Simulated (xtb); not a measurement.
xtb input (GFN2-xTB):

```bash
xtb mol.xyz --gfn 2 --sp --chrg -1 --uhf 0
```
mol.xyz:
```
1

Au     0.00000000     0.00000000     0.00000000
```

End of the output:

```
         :::::::::::::::::::::::::::::::::::::::::::::::::::::
         ::                     SUMMARY                     ::
         :::::::::::::::::::::::::::::::::::::::::::::::::::::
         :: total energy              -3.894003368332 Eh    ::
         :: gradient norm              0.000000000000 Eh/a0 ::
         :: HOMO-LUMO gap              6.511474328895 eV    ::
         ::.................................................::
         :: SCC energy                -3.894003368332 Eh    ::
         :: -> isotropic ES            0.191165166667 Eh    ::
Note: The following floating-point exceptions are signalling: IEEE_DENORMAL
normal termination of xtb
         :: -> anisotropic ES          0.000000000000 Eh    ::
         :: -> anisotropic XC          0.000000000000 Eh    ::
         :: -> dispersion              0.000000000000 Eh    ::
         :: repulsion energy           0.000000000000 Eh    ::
         :: add. restraining           0.000000000000 Eh    ::
         :: total charge              -1.000000000000 e     ::
         :::::::::::::::::::::::::::::::::::::::::::::::::::::

           -------------------------------------------------
          |                Property Printout                |
           -------------------------------------------------

    * Orbital Energies and Occupations

         #    Occupation            Energy/Eh            Energy/eV
      -------------------------------------------------------------
         1        2.0000            0.0714567               1.9444
         2        2.0000            0.1004706               2.7339
         3        2.0000            0.1004706               2.7339
         4        2.0000            0.1004706               2.7339
         5        2.0000            0.1004706               2.7339
         6        2.0000            0.1004706               2.7339 (HOMO)
         7                          0.3397629               9.2454 (LUMO)
         8                          0.3397629               9.2454
         9                          0.3397629               9.2454
      -------------------------------------------------------------
                  HL-Gap            0.2392923 Eh            6.5115 eV
             Fermi-level            0.2201167 Eh            5.9897 eV

     #   Z          covCN         q      C6AA      α(0)
     1  79 Au       0.000    -1.000   469.284    43.918

 Mol. C6AA /au·bohr⁶  :        469.283631
 Mol. C8AA /au·bohr⁸  :      45847.305617
 Mol. α(0) /au        :         43.918229

Wiberg/Mayer (AO) data.
largest (>0.10) Wiberg bond orders for each atom

 ---------------------------------------------------------------------------
     #   Z sym  total        # sym  WBO       # sym  WBO       # sym  WBO
 ---------------------------------------------------------------------------
     1  79 Au   0.000
 ---------------------------------------------------------------------------

molecular dipole:
                 x           y           z       tot (Debye)
 q only:        0.000       0.000       0.000
   full:        0.000       0.000       0.000       0.000
molecular quadrupole (traceless):
                xx          xy          yy          xz          yz          zz
 q only:        0.000       0.000       0.000       0.000       0.000       0.000
  q+dip:        0.000       0.000       0.000       0.000       0.000       0.000
   full:        0.000       0.000       0.000       0.000       0.000       0.000

           -------------------------------------------------
          | TOTAL ENERGY               -3.894003368332 Eh   |
          | GRADIENT NORM               0.000000000000 Eh/α |
          | HOMO-LUMO GAP               6.511474328895 eV   |
           -------------------------------------------------

------------------------------------------------------------------------
------------------------------------------------------------------------
 total:
 SCF:
```
